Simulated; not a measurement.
A set of 12 reactions (isomerisation), with CCSD(T)/CBS values in kJ/mol:

```csv
reaction,ΔE
`NC(=O)N[SiH3]` → `N[Si]1(O)CN1`,-51.0
`N=C(Br)CO` → `N=C(O)CBr`,-42.5
`[CH3][Ga]([SH])[CH2]F` → `C[CH2][Ga]([F])[SH]`,-163.5
`BC(Cl)CC` → `BC(C)(C)Cl`,-14.5
`BB(C)CC` → `BCC(B)C`,20.8
`C[SiH](O)[SnH3]` → `CO[SiH2][SnH3]`,101.6
`B/C=C/O[SiH3]` → `COB1C[SiH2]1`,37.9
`[SiH3]/C=C(\[SiH3])Cl` → `ClC1C[SiH2][SiH2]1`,-29.5
`C=CN(C)C` → `CC1CCN1`,3.1
`BC1OC1=C` → `C#CBCO`,-80.8
`B[C]1([AlH2])CC1` → `[BH2][Al]1[CH2][CH]1C`,93.1
`N[SiH]1OCO1` → `O=CN[SiH2]O`,22.2
```

Isolated molecules relaxed with PBE0-D4/def2-TZVP; ΔE leaves out vibrations. CCSD(T)/CBS adds triple-zeta CCSD(T) − MP2 to the extrapolated MP2 energy (def2 sets, frozen cores). Double bonds are as drawn, so ΔE can hold a change between cis and trans. DFT in def2-TZVPP. B3LYP here is the variant with VWN-RPA as its local correlation; programs differ in this. def2 core potentials past Kr. For Br, Ga, Sn outer-core shells are correlated without core-valence functions, which leaves a few kJ/mol of doubt a bond. Scalar relativity is left out up to krypton. One conformer a species, not always the lowest. Close contacts that the SMILES don't draw, and that count in the energies: Cl···B 2.13 Å in `BC(Cl)CC`; Cl···B 2.09 Å in `BC(C)(C)Cl`.

Problem. Give the mean, mean absolute and largest difference (level minus CCSD(T)/CBS, kJ/mol) for: PBE-D4, r2SCAN-D4, B3LYP-D4, ωB97M-V, PBE, r2SCAN, PBE0, HF/def2-TZVPP, SCS-MP2/def2-TZVPP, MP2/def2-QZVPP, SCS-MP2/def2-QZVPP, HF/CBS(def2), MP2/CBS(def2), CCSD/CBS(def2). (Estimate.)

Solution. The program gave:
| level | mean | mean absolute | largest |
| --- | --- | --- | --- |
| PBE-D4 | -1.0 | 15.2 | 34.6 |
| r2SCAN-D4 | 1.6 | 9.1 | 27.3 |
| B3LYP-D4 | 6.3 | 12.3 | 26.8 |
| ωB97M-V | 1.6 | 4.5 | 12.7 |
| PBE | -0.6 | 14.9 | -36.5 |
| r2SCAN | 1.6 | 9.2 | 27.2 |
| PBE0 | -0.5 | 10.0 | 28.8 |
| HF/def2-TZVPP | 15.3 | 23.2 | 53.7 |
| SCS-MP2/def2-TZVPP | 2.9 | 5.8 | 16.3 |
| MP2/def2-QZVPP | -1.4 | 5.8 | -17.0 |
| SCS-MP2/def2-QZVPP | 2.3 | 4.7 | 17.0 |
| HF/CBS(def2) | 15.3 | 23.4 | 52.8 |
| MP2/CBS(def2) | -1.9 | 6.4 | -16.7 |
| CCSD/CBS(def2) | 1.2 | 2.9 | 10.2 |

The largest T1 diagnostic in the set is 0.020, for `[BH2][Al]1[CH2][CH]1C` (customary mark 0.02).

CCSD(T)/CBS is a level of theory with its own doubt, and the functionals carry their triple-zeta basis error, so these figures describe this set and don't rank the functionals.

Wall-clock times of runs on species here (9 to 15 atoms): PBE-D4/def2-TZVPP single point (24 runs), 1.5 to 4.2 s each; B3LYP-D4/def2-TZVPP single point (24 runs), 2.6 to 9.5 s each; B97M-V/def2-TZVPP single point (6 runs), 9.5 to 15 s each; wB97M-V/def2-TZVPP single point (24 runs), 5.5 to 19 s each; PBE0-D4/def2-TZVP relaxation (24 runs), 14 to 68 s each; CCSD(T)/def2-TZVPP single point (24 runs), 64 s to 16 min each. They ran on 2 to 4 threads of various AMD EPYC, Arm Neoverse and Intel Xeon processors. The hosts were shared with other jobs. The program was a development build.
